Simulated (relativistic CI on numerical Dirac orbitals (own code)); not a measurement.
Computed by Dirac-Coulomb-Breit CI, orbitals from a KLI potential per configuration, model QED, unscaled Slater integrals (own radial code, finite nucleus).

CI space (outside the closed core [Ar] 3d10): 4s2 4p6 4d8, 4s2 4p6 4d7 4f, 4s2 4p5 4d9, 4s2 4p5 4d8 4f, 4s 4p6 4d9, 4s 4p6 4d8 4f, 4s2 4p6 4d7 5s, 4s2 4p6 4d6 4f 5s, 4s2 4p6 4d7 5p, 4s2 4p5 4d8 5s, 4s2 4p6 4d7 5f, 4s2 4p6 4d6 5s 5p, 4p6 4d9 4f, 4s2 4p6 4d7 6p, 4s 4p6 4d8 5p, 4p6 4d9 5p, 4p6 4d10, 4p5 4d10 4f, 4p6 4d9 5s, 4p5 4d10 5s, 4p5 4d9 4f 5s. Double excitations out of closed p, d and f shells are left out; levels of such configurations are missing from the list, as are those of other unlisted configurations, and high levels can miss mixing partners.

At this charge energies of transitions that change n are usually good to better than 1 %, and those within a shell (Δn = 0) to a few per cent.

Outline of the computed level scheme of No LIX. Lowest level of each configuration: 4s2 4p6 4d8 3F_4 at 0.000 eV; 4s2 4p6 4d7 4f 3G°_4 at 326.486 eV; 4s2 4p5 4d9 3F°_4 at 391.149 eV.

Some strong electric-dipole decays among the lowest 45 levels: 4s2 4p6 4d7 4f 3F°_3 → 4s2 4p6 4d8 1D_2 (7.6e+11 s⁻¹); 4s2 4p5 4d9 1D°_2 → 4s2 4p6 4d8 1D_2 (7.2e+11 s⁻¹); 4s2 4p5 4d9 3F°_4 → 4s2 4p6 4d8 3F_4 (5.7e+11 s⁻¹); 4s2 4p6 4d7 4f 3G°_5 → 4s2 4p6 4d8 3F_4 (4.8e+11 s⁻¹); 4s2 4p6 4d7 4f 3P°_1 → 4s2 4p6 4d8 1D_2 (4.5e+11 s⁻¹); 4s2 4p6 4d7 4f 3G°_5 → 4s2 4p6 4d8 3F_4 (4.0e+11 s⁻¹); 4s2 4p6 4d7 4f 3P°_1 → 4s2 4p6 4d8 1D_2 (2.6e+11 s⁻¹); 4s2 4p6 4d7 4f 3P°_1 → 4s2 4p6 4d8 1S_0 (2.3e+11 s⁻¹).

LS names give the leading component of a level, which can be under half, so a name can repeat, a term be missing and a line seem to break the LS rules.

The calculation behind this took 3.4 s (wall time) on one thread of Arm Neoverse V1. The host was shared, so the time is rough.
